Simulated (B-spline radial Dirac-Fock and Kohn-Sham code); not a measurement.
## Ionisation of each subshell: Cf²⁸⁺

System: the Cf²⁸⁺ ion in the configuration [Xe] 4f14 5d2; nuclear rms radius 5.8435 fm (A = 251).

Method: Dirac-Fock (average of configuration) total-energy differences with a finite nucleus, the Breit interaction including its frequency dependence, and self-energy and vacuum-polarisation corrections. Computed with a radial B-spline solver. Correlation energy is missing from these numbers. Energies are counted from the vacuum level.

All terms are in eV, carry their sign (relaxation lowers the binding energy) and add up to the binding energy; ⟨r⟩ is the mean radius of the orbital in the initial state.

```tsv
subshell	−ε (Koopmans)	relaxation	Breit	QED	binding energy	⟨r⟩ (bohr)
1s	136754.1	-96.42	-600.60	-321.65	135735.4	0.012
2s	27003.8	-52.15	-77.38	-55.54	26818.7	0.051
2p1/2	26100.2	-58.43	-127.90	-6.17	25907.7	0.041
2p3/2	20828.1	-51.04	-64.73	-7.66	20704.7	0.052
3s	7609.6	-24.73	-16.01	-13.05	7555.8	0.133
3p1/2	7197.8	-26.43	-26.66	-1.85	7142.8	0.125
3p3/2	5949.1	-22.57	-12.72	-2.12	5911.7	0.145
3d3/2	5311.3	-26.32	-11.65	0.86	5274.2	0.124
3d5/2	5069.3	-25.09	-7.82	0.27	5036.7	0.130
4s	2598.7	-7.10	-4.10	-3.58	2583.9	0.287
4p1/2	2407.6	-7.33	-6.80	-0.43	2393.0	0.284
4p3/2	2064.0	-5.68	-2.92	-0.52	2054.9	0.320
4d3/2	1761.8	-6.15	-2.35	0.26	1753.5	0.314
4d5/2	1699.2	-5.68	-1.38	0.11	1692.3	0.325
4f5/2	1304.4	-6.66	-0.47	0.26	1297.5	0.306
4f7/2	1287.2	-6.40	-0.03	0.19	1281.0	0.311
5s	1126.6	-0.95	-1.26	-1.07	1123.3	0.565
5p1/2	1039.0	-0.98	-1.96	-0.11	1036.0	0.576
5p3/2	937.1	-0.72	-0.84	-0.15	935.4	0.633
5d	803.3	-0.60	-0.46	0.06	802.3	0.677
```

For the deepest level, K (1s), the Breit terms make up -0.442 % of the binding energy, QED -0.237 % and orbital relaxation -0.071 %.

Spin-orbit splittings: 2p 5203.0 eV, 3p 1231.1 eV, 3d 237.5 eV, 4p 338.1 eV, 4d 61.24 eV, 4f 16.48 eV, 5p 100.6 eV.

Going to the tabulated ground configuration of the next ion removes an electron from O4,5 (5d), computed at 802.3 eV. NIST lists 814 ± 4 eV as the ionisation energy of this species (theoretical), +11.73 eV from the computed value. Where a p, d or f shell is open in either ion the computed value averages over both j values and all terms, while the table refers to the lowest levels; that difference holds spin-orbit splitting (largest in heavy or highly charged ions), term energies where several electrons share open shells, and correlation, and it can reach 10 % or more.
